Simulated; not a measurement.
Reactions of `O=CS[SiH2]O`.

Gas-phase electronic energies from the program, PBE0-D4/def2-TZVP geometries. CCSD(T)/CBS is the MP2 limit (def2-TZVPP, def2-QZVPP) plus CCSD(T) − MP2 in def2-TZVPP, frozen cores. Elements past krypton have def2 core potentials. For Sn outer-core shells are correlated without core-valence functions, which leaves a few kJ/mol of doubt a bond. Each species was taken in one conformer, which may not be the lowest.

Order these by ΔE at CCSD(T)/CBS, lowest first. (Best estimate.)
A. `O=CS[SiH2]O` + `CC[SiH3]` → `CC[SiH2]O` + `O=CS[SiH3]`
B. `O=CS[SiH2]O` + `[NH2][SnH2][OH]` → `[NH2][SnH]([OH])[CH]=O` + `O[SiH2]S`
C. `O=CS[SiH2]O` + `CN([SiH3])[SiH2]O` → `CN([SiH2]O)[SiH2]O` + `O=CS[SiH3]`
D. `O=CS[SiH2]O` + `[CH3][SnH2][Cl]` → `O[SiH2][SnH2][Cl]` + `CSC=O`

C (-1.9 kJ/mol), A (+12.6 kJ/mol), B (+26.6 kJ/mol), D (+78.9 kJ/mol).

Largest T1 diagnostic: 0.017, for `O=CS[SiH3]`.

Wall times of runs on species here: PBE0-D4/def2-TZVP vibrational analysis (8 runs), 65 s to 2.1 min each. They ran on 2 to 4 threads of various AMD EPYC, Arm Neoverse and Intel Xeon processors (where recorded). Some shared hosts; development build.
